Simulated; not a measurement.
C2H5GeNO can be A, `C=[N][GeH]1[CH2][O]1`, or B, `[GeH3][CH]1N=CO1`.

Calculated with an electronic-structure code (gas phase, PBE0-D4/def2-TZVP geometries, no zero-point term in ΔE). CBS: MP2 limit from def2 TZ/QZ plus the TZ coupled-cluster correction, frozen cores. DFT in def2-TZVPP. B3LYP here is the variant with VWN-RPA as its local correlation; programs differ in this. For Ge outer-core shells are correlated without core-valence functions, which leaves a few kJ/mol of doubt a bond. Scalar relativity is left out up to krypton. One conformer a species, not always the lowest.

Question: Which isomer does CCSD(T)/CBS put lower? Give the gap. (Best estimate.)

Answer: Computed: A, by 34.3 kJ/mol.

Question: Give E(B) − E(A) in kJ/mol with MP2/def2-TZVPP, B2PLYP, B3LYP, PBE-D4, PBE0-D4, HF/def2-TZVPP, ωB97M-V. (An estimate is asked.)

Answer: Computed: MP2/def2-TZVPP 30.8, B2PLYP 34.2, B3LYP 33.6, PBE-D4 24.6, PBE0-D4 17.8, HF/def2-TZVPP 20.6, ωB97M-V 21.6. None reverses the order clearly.

Largest T1 diagnostic: 0.015.

From PBE to PBE0 (25 % exact exchange), in def2-TZVPP and without D4, E(B) − E(A) moves by −6.9 kJ/mol. In def2-TZVPP, CCSD(T) changes the Hartree–Fock value by +7.7 kJ/mol (the triples alone add +1.7 kJ/mol) and MP2 changes it by +10.2 kJ/mol.

Wall times of runs on species here (10 atoms): PBE-D4/def2-TZVPP single point (2 runs), 1.1 to 1.6 s each; PBE0-D4/def2-TZVPP single point (2 runs), 1.2 to 2 s each; PBE0-D4/def2-TZVP relaxation (2 runs), 14 to 28 s each; CCSD(T)/def2-TZVPP single point (2 runs), 63 s to 1.8 min each. They ran on 4 threads of AMD EPYC 9R45 or Intel Xeon Platinum 8488C. The hosts were shared, and the program was a development build.
